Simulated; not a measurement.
## Reading a saddle point

A first-order saddle point of SiH4S2O2, closed shell, PBE0-D4/def2-TZVP, with one imaginary mode of 594i cm⁻¹:

```
9
angstrom
Si -0.3889 0.2036 -0.2411
S 1.5240 -0.9467 0.5905
S 0.1824 0.0274 -2.1529
H 1.4003 -0.8214 -0.8856
O -0.3608 1.6196 0.5578
O -1.6474 -0.6392 0.3720
H 2.2440 0.1864 0.6598
H -0.9588 1.6928 1.3060
H -1.9950 -1.3223 -0.2065
```

Program: an electronic-structure code. Basis: def2-TZVPP and def2-QZVPP. Cores are frozen in the correlated methods. Extrapolation: Hartree–Fock as exp(−7.88 √X), correlation as X^−2.97.

Question: Which contacts change along the imaginary mode, and what lies on either side? (A judgement: the text doesn't fix the answer.)

Answer: The calculation gives: The step is SiH₄S₂O₂ ([OH][Si]([OH])([SH])[SH]) → SiH₂SO₂ ([OH][Si]([OH])[S]) + H₂S (still joined by a long Si–S bond), with the molecules in contact on both sides. Shortening one way: S2–H4; lengthening the same way: Si1–S2, S3–H4.
```csv
pair,one side (Å),saddle (Å),other side (Å)
S2–H4,3.49,1.49,1.34
Si1–S2,2.12,2.38,2.54
S3–H4,1.34,1.95,3.30
```

Question: Which side is lower, and how far does the saddle lie above each? (An estimate is asked for; the value comes from the calculation.)

Answer: The calculation gives: The side with Si1–S2, S3–H4 short is lower by 1.237 eV; the saddle lies 1.543 eV above it and 0.307 eV above the other (CCSD(T) at an estimated basis limit (MP2 extrapolated from triple and quadruple zeta, plus CCSD(T) − MP2 in triple zeta); electronic energies).

T1 diagnostic: at most 0.014.

Labels in which every atom is bracketed show which atoms are joined, not bond orders.

For scale, one of the runs: CCSD(T)/def2-TZVPP, 244 basis functions, launched by `dft run in.yaml --threads 4 --pin off --events-out ev --progress --plain --max-ram 9574MiB`. The run took 2.3 min on 4 CPU threads of an Arm Neoverse V1 (shared host), with 4.6 GiB of host memory at its peak.
